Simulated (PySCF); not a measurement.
# Electron correlation in Np⁶⁰⁺ (neptunium, charge +60)

Starting occupation: [Ar] 3d10 4s2 4p3, 4p1/2 with m_j = -1/2, +1/2, 4p3/2 with m_j = +3/2. All numbers are calculated (PySCF 2.14, X2C-1e with screened-nucleus spin-orbit coupling, Gaussian nucleus, in an uncontracted even-tempered set (16 s from 11 bohr⁻², ratio 2.8; 14 p from 14 bohr⁻², ratio 2.8; 8 d from 24 bohr⁻², ratio 2.8; 4 f from 58 bohr⁻², ratio 3)). Frozen: [Ne]; 23 electrons correlated; the 78 highest virtual spinors left out.

MP2 pair energies summed by pair of shells (mhartree):

```json
{"pair": "3d3/2-3d5/2", "energy": "-186.17", "share (%)": "18.9"}
{"pair": "3d5/2-3d5/2", "energy": "-132.77", "share (%)": "13.5"}
{"pair": "3d5/2-3p3/2", "energy": "-63.92", "share (%)": "6.5"}
{"pair": "3d3/2-3d3/2", "energy": "-57.00", "share (%)": "5.8"}
{"pair": "3d5/2-4p1/2", "energy": "-45.90", "share (%)": "4.7"}
{"pair": "3d3/2-3p3/2", "energy": "-43.71", "share (%)": "4.4"}
{"pair": "3d5/2-4s1/2", "energy": "-37.43", "share (%)": "3.8"}
{"pair": "4p1/2-4s1/2", "energy": "-29.72", "share (%)": "3.0"}
{"pair": "3d3/2-4p1/2", "energy": "-28.93", "share (%)": "2.9"}
{"pair": "4p1/2-4p1/2", "energy": "-24.72", "share (%)": "2.5"}
{"pair": "3p3/2-3p3/2", "energy": "-24.60", "share (%)": "2.5"}
{"pair": "3d5/2-3p1/2", "energy": "-24.26", "share (%)": "2.5"}
{"pair": "4p3/2-4s1/2", "energy": "-23.70", "share (%)": "2.4"}
{"pair": "3d5/2-3s1/2", "energy": "-23.30", "share (%)": "2.4"}
{"pair": "3d3/2-4s1/2", "energy": "-23.05", "share (%)": "2.3"}
{"pair": "3p1/2-3p3/2", "energy": "-21.85", "share (%)": "2.2"}
{"pair": "4p1/2-4p3/2", "energy": "-21.42", "share (%)": "2.2"}
{"pair": "4s1/2-4s1/2", "energy": "-19.30", "share (%)": "2.0"}
{"pair": "3d5/2-4p3/2", "energy": "-18.39", "share (%)": "1.9"}
{"pair": "3p3/2-4p1/2", "energy": "-18.33", "share (%)": "1.9"}
{"pair": "3p3/2-4s1/2", "energy": "-17.25", "share (%)": "1.7"}
{"pair": "3d3/2-3p1/2", "energy": "-16.21", "share (%)": "1.6"}
{"pair": "3d3/2-3s1/2", "energy": "-15.90", "share (%)": "1.6"}
{"pair": "3p3/2-3s1/2", "energy": "-12.44", "share (%)": "1.3"}
{"pair": "3d3/2-4p3/2", "energy": "-11.76", "share (%)": "1.2"}
{"pair": "3p3/2-4p3/2", "energy": "-6.69", "share (%)": "0.7"}
{"pair": "3p1/2-3s1/2", "energy": "-6.28", "share (%)": "0.6"}
{"pair": "3p1/2-3p1/2", "energy": "-5.48", "share (%)": "0.6"}
{"pair": "3p1/2-4s1/2", "energy": "-5.17", "share (%)": "0.5"}
{"pair": "3p1/2-4p1/2", "energy": "-4.78", "share (%)": "0.5"}
```

Total MP2 correlation energy: -985.77 mhartree.

At this charge the one-electron X2C treatment keeps the bare 1/r₁₂, with no two-electron picture change or Breit term. The effect here is smaller than on the frozen 1s shell.

Run time: the PySCF run behind this took 6.2 s on one thread of Arm Neoverse N1. The host was shared with other jobs, which can slow a run. Work shared with other runs, such as the integrals, isn't counted.
